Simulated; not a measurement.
Reaction (redistribution): `[F][Al]([Cl])[SeH]` + `C#C[Se]C` → `C[Se][Al]([F])[Cl]` + `C#C[SeH]`

Isolated molecules relaxed with PBE0-D4/def2-TZVP; ΔE leaves out vibrations. CCSD(T)/CBS adds triple-zeta CCSD(T) − MP2 to the extrapolated MP2 energy (def2 sets, frozen cores). Functionals use def2-TZVPP. B3LYP here is the variant with VWN-RPA as its local correlation; programs differ in this. For Se outer-core shells are correlated without core-valence functions, which leaves a few kJ/mol of doubt a bond. Scalar relativity is left out up to krypton. One conformer a species, not always the lowest.

`[F][Al]([Cl])[SeH]`:

Cartesian coordinates in Å:
```
F 0.507 -1.558 0.777
Al 0.528 -0.007 0.246
Cl 2.199 1.167 0.610
Se -1.271 0.845 -0.881
H -1.964 -0.446 -0.752
```

`C#C[Se]C`:

```xyz
8

C    -1.312    1.879    0.520
C    -0.814    1.085   -0.237
Se   -0.093   -0.080   -1.436
C     0.861   -1.208   -0.166
H    -1.751    2.579    1.191
H     1.598   -0.614    0.369
H     0.154   -1.666    0.521
H     1.357   -1.975   -0.761
```

`C[Se][Al]([F])[Cl]`:

```xyz
8

C    -1.356    0.124    0.497
Se   -0.453    0.911   -1.064
Al    1.604   -0.026   -0.758
F     2.809    0.305   -1.820
Cl    2.004   -1.300    0.841
H    -0.880    0.455    1.415
H    -1.349   -0.960    0.432
H    -2.379    0.491    0.457
```

`C#C[SeH]`:

Cartesian coordinates in Å:
```
C 1.042 0.754 0.219
C -0.029 0.218 0.112
Se -1.712 -0.476 0.018
H 1.996 1.220 0.308
H -1.297 -1.716 -0.657
```

```json
{"level": "LDA (SPW92)", "ΔE (kJ/mol)": "17.5", "difference from CCSD(T)/CBS": "0.4"}
{"level": "PBE-D4", "ΔE (kJ/mol)": "16.3", "difference from CCSD(T)/CBS": "-0.8"}
{"level": "B3LYP-D4", "ΔE (kJ/mol)": "15.6", "difference from CCSD(T)/CBS": "-1.5"}
{"level": "CAM-B3LYP", "ΔE (kJ/mol)": "17.7", "difference from CCSD(T)/CBS": "0.6"}
{"level": "LC-ωPBE", "ΔE (kJ/mol)": "17.6", "difference from CCSD(T)/CBS": "0.5"}
{"level": "RPA@PBE/def2-TZVPP", "ΔE (kJ/mol)": "15.8", "difference from CCSD(T)/CBS": "-1.3"}
{"level": "CCSD/def2-SVP", "ΔE (kJ/mol)": "14.9", "difference from CCSD(T)/CBS": "-2.2"}
{"level": "CCSD(T)/def2-TZVPP", "ΔE (kJ/mol)": "17.1", "difference from CCSD(T)/CBS": "0.0"}
{"level": "HF/def2-QZVPP", "ΔE (kJ/mol)": "18.2", "difference from CCSD(T)/CBS": "1.1"}
{"level": "CCSD/CBS(def2)", "ΔE (kJ/mol)": "17.1", "difference from CCSD(T)/CBS": "0.0"}
{"level": "CCSD(T)/CBS", "ΔE (kJ/mol)": "17.1", "difference from CCSD(T)/CBS": "0"}
```

Largest T1 diagnostic among the species: 0.011.

Leaving LDA and LC-ωPBE aside and taking each functional with its dispersion term where it has one, the values, not all of them listed here, spread over 2.9 kJ/mol, from BLYP-D4 to r2SCAN-D4.

CCSD(T)/CBS has its own doubt, a few kJ/mol and more with outer-core shells, so smaller differences from it don't rank the levels.

Wall times of runs on species here (5 to 8 atoms): LC-wPBE/def2-TZVPP single point (2 runs), 1.5 to 3 s each on 2 threads; PBE-D4/def2-TZVPP single point (4 runs), 1.5 to 2.9 s each on 2 to 4 threads; CCSD(T)/def2-SVP single point (4 runs), 1.8 to 7 s each on 2 to 4 threads; B3LYP-D4/def2-TZVPP single point (4 runs), 2 to 6 s each on 2 to 4 threads; PBE0-D4/def2-TZVP relaxation (4 runs), 9 s to 2 min each on 2 to 4 threads; PBE0-D4/def2-TZVP vibrational analysis (4 runs), 39 s to 2.3 min each on 2 to 4 threads. They ran on AMD EPYC 7B13 or Arm Neoverse V1 (where recorded). Some hosts were shared with other jobs. The program was a development build.
